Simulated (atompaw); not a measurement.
## u(r) = r·R(r): atom against pseudo-atom (Ra (Z = 88))

Columns: radius, all-electron u(r) and pseudo u(r) of the 6s shell (level -35.19 eV) of radium in the configuration [Xe] 4f14 5d10 6s2 6p6 6d0 7s2 7p0; LDA (PW92), scalar-relativistic, PAW (atompaw) scheme, atompaw 4.2.0.5.

```
r (bohr)  all-electron  pseudo
   0.115       -0.2463  0.1597
   0.231        0.2863  0.3167
   0.346        0.1695  0.4644
   0.462       -0.2975  0.6018
   0.577       -0.5078  0.7234
   0.692       -0.4097  0.8277
   0.808       -0.1348  0.9134
   0.923        0.1820  0.9777
   1.038        0.4651  1.0210
   1.154        0.6833  1.0434
   1.269        0.8269  1.0456
   1.385        0.9059  1.0290
   1.500        0.9319  0.9962
   1.615        0.9191  0.9496
   1.731        0.8789  0.8915
   1.846        0.8216  0.8262
   1.962        0.7541  0.7554
   2.077        0.6831  0.6833
   2.192        0.6118  0.6118
   2.308        0.5424  0.5423
   2.423        0.4776  0.4776
   2.538        0.4180  0.4180
   2.654        0.3633  0.3633
   2.769        0.3148  0.3148
   2.885        0.2713  0.2713
   3.000        0.2334  0.2334
```

How many radial nodes do the two functions have?

The all-electron 6s function has n − l − 1 = 5 (the table is too coarse to show those close to the nucleus); the pseudo-wave has 0, since the states of the same l below it are removed with the core.

At about which radius was the pseudo-wave matched?

2.50 bohr. The columns agree to 0.0005 from 2.08 bohr on; several derivatives are matched, so the curves merge somewhat inside the radius.

Is the pseudo-wave norm-conserving?

No, it belongs to a PAW set: the norm inside the radius is not constrained, and the difference is carried by the augmentation charge.

The atompaw run behind this took 26 s of wall time on one thread (processor not recorded).
